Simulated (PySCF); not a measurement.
Several orderings of computed values.

Each SMILES stands for a single optimised conformer of the isolated species, non-relativistic unless stated. Electronic properties by PySCF.

The conformers computed, where there is a choice (atom-mapped SMILES and torsion angles):
- `[CH3:1][CH2:2][S:3](=[O:4])(=[O:5])[O:6][CH2:7][SiH3:8]`: C1–C2–S3–O4 66°, C2–S3–O6–C7 175°, S3–O6–C7–Si8 -48°
- `[CH3:1][CH2:2][N:3]([CH2:4][SiH3:5])[C:6]([CH3:7])=[O:8]`: C1–C2–N3–C4 -85°, C2–N3–C4–Si5 -101°, C2–N3–C6–C7 -4°
- `[H]/[N:8]=[CH:7]\[C:4]([SiH2:3][O:2][CH3:1])([CH3:5])[CH3:6]`: C1–O2–Si3–C4 178°, O2–Si3–C4–C5 58°, Si3–C4–C7–N8 101°
- `[CH2:1]=[C:2]=[CH:3][C@H:4]([F:5])[Cl:6]`: C2–C3–C4–F5 -137°
- `[CH2:1]=[CH:2][Si:3]1([S:4][CH3:5])[CH2:6][NH:7][CH2:8]1`: C1–C2–Si3–S4 0°, C2–Si3–S4–C5 178°
- `[CH2:1]=[N+:2]([CH3:3])[CH2:4][CH2:5][CH2:6][CH3:7]`: C1–N2–C4–C5 -90°, N2–C4–C5–C6 179°, C4–C5–C6–C7 -179°
- `[CH3:1][CH:2][C@@H:3]([CH3:4])[CH2:5][F:6]`: C1–C2–C3–C4 153°, C2–C3–C5–F6 170°
- `[CH2:1]=[C:2]([CH3:3])[CH2:4][N+:5]([CH3:6])([CH3:7])[CH3:8]`: C1–C2–C4–N5 85°, C2–C4–N5–C6 -65°
- `[CH2:1]=[C:2][C:3](=[O:4])[NH:5][CH2:6][C:7]#[C:8][CH3:9]`: C1–C2–C3–O4 72°, C2–C3–N5–C6 170°, C3–N5–C6–C7 -111°

The conformers of `C#CP(CP)CCP`, `C[N+]1(C)CCCCC1` and `C[N+]1(C)CCCC1` aren't listed.

Problem. Rank by HOMO energy, highest first (PBE0/pcSseg-1 at GFN2-xTB geometries).
A. `C[N+]1(C)CCCC1`
B. `C(P(C#C)CP)CP`
C. `CCS(=O)(=O)OC[SiH3]`
D. `[H]/N=C\C(C)(C)[SiH2]OC`
E. `CCN(C[SiH3])C(C)=O`
F. `C[N+]1(C)CCCCC1`

Solution. B (-6.52 eV), E (-6.66 eV), D (-7.01 eV), C (-8.31 eV), F (-13.53 eV), A (-14.04 eV).

Problem. Give the two extremes of that set in hartree.

Solution. `C[N+]1(C)CCCC1`: -0.516 Eh; `C#CP(CP)CCP`: -0.240 Eh.

Problem. Rank by dipole moment, lowest first (PBE0/pcSseg-1 at GFN2-xTB geometries).
A. `S(C)[Si]1(C=C)CNC1`
B. `C=C=C[C@H](F)Cl`
C. `[H]/N=C\C(C)(C)[SiH2]OC`
D. `S(CC)(OC[SiH3])(=O)=O`
E. `CCN(C[SiH3])C(C)=O`

Solution. A (1.55 D), B (2.80 D), C (2.98 D), D (3.28 D), E (3.88 D).

Problem. Give the two extremes of that set in atomic units.

Solution. `C=C[Si]1(SC)CNC1`: 0.61 au; `CCN(C[SiH3])C(C)=O`: 1.53 au.

Problem. Rank by smallest rotational constant, lowest first (GFN2-xTB).
A. `C=C[Si]1(SC)CNC1`
B. `C[CH][C@@H](C)CF` [radical]
C. `CCN(C[SiH3])C(C)=O`
D. `C=[N+](C)CCCC`
E. `C=[C]C(=O)NCC#CC` [radical]
F. `[SiH3][SiH2]` [radical]
G. `C=C(C)C[N+](C)(C)C`

Solution. E (0.630 GHz), A (0.849 GHz), C (0.903 GHz), D (1.048 GHz), G (1.255 GHz), B (1.677 GHz), F (5.404 GHz).

Problem. Give the two extremes of that set in cm⁻¹.

Solution. `C=[C]C(=O)NCC#CC` [doublet state]: 0.0210 cm⁻¹; `[SiH2][SiH3]` [doublet state]: 0.1802 cm⁻¹.

Problem. Rank by HOMO–LUMO gap, lowest first (PBE0/pcSseg-1 at GFN2-xTB geometries).
A. `C1CCCC[N+]1(C)C`
B. `[SiH2](OC)C(/C=N\[H])(C)C`
C. `C[N+]1(C)CCCC1`
D. `C(C(=C)C)[N+](C)(C)C`
E. `C#CP(CP)CCP`

Solution. E (6.20 eV), B (7.02 eV), D (7.29 eV), A (10.30 eV), C (10.76 eV).

Run times: 13 timed runs behind this (inputs of 7 to 24 atoms) took 11 s to 2.3 min of wall time each (median 54 s), on one thread of various Arm Neoverse and Intel Xeon processors (where recorded). Some hosts were shared, so the times are rough.
